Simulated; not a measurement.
All-electron atom: Bh LXXXI in [Ar] 3d9. Calculated with a radial shooting solver on a logarithmic mesh with Libxc functionals: Dirac Kohn-Sham, PBE, spin-unpolarised, spherical densities, point nucleus; open shells fill j = l - 1/2 first.

Normalised radial functions P(r) = r R(r) (large component), r in bohr:

r,3p1/2,3d5/2
0.001676,0.3880,0.0005
0.00189,0.4266,0.0007
0.002114,0.4667,0.0010
0.002384,0.5144,0.0014
0.002666,0.5639,0.0019
0.003006,0.6227,0.0027
0.003362,0.6834,0.0037
0.003791,0.7554,0.0052
0.00424,0.8294,0.0070
0.004781,0.9163,0.0097
0.005348,1.0047,0.0132
0.006029,1.1071,0.0183
0.006744,1.2094,0.0247
0.007604,1.3253,0.0339
0.008505,1.4376,0.0455
0.009589,1.5598,0.0621
0.01073,1.6723,0.0826
0.01209,1.7860,0.1117
0.01353,1.8797,0.1472
0.01525,1.9586,0.1967
0.01706,2.0031,0.2560
0.01923,2.0080,0.3370
0.02151,1.9609,0.4321
0.02426,1.8420,0.5585
0.02713,1.6558,0.7026
0.03059,1.3656,0.8878
0.03421,1.0050,1.0908
0.03858,0.5235,1.3400
0.04315,-0.0053,1.5988
0.04865,-0.6357,1.8965
0.05441,-1.2531,2.1823
0.06135,-1.9018,2.4793
0.06862,-2.4478,2.7279
0.07737,-2.9153,2.9382
0.08654,-3.1982,3.0585
0.09758,-3.3039,3.0836
0.1091,-3.2092,2.9966
0.1231,-2.9184,2.7831
0.1376,-2.5108,2.4832
0.1552,-1.9916,2.0819
0.1736,-1.4946,1.6692
0.1957,-1.0112,1.2308
0.2189,-0.6448,0.8628
0.2468,-0.3598,0.5412
0.2761,-0.1879,0.3201
0.3113,-0.0826,0.1635
0.3482,-0.0336,0.0779
0.3925,-0.0109,0.0307
0.4391,-0.0033,0.0111
0.495,-0.0007,0.0032
0.5537,-0.0001,0.0008
0.6243,0.0000,0.0002
0.6983,0.0000,0.0000

3p1/2: eigenvalue -14180.2 eV, 1 radial node at r = 0.0431 bohr, <r> = 0.105 bohr, 90 % of the charge inside 0.160 bohr. 3d5/2: eigenvalue -11044.0 eV, 0 radial nodes, <r> = 0.112 bohr, 90 % of the charge inside 0.172 bohr.

Timing: the calculation behind this took 0.08 s on one thread (processor not recorded).
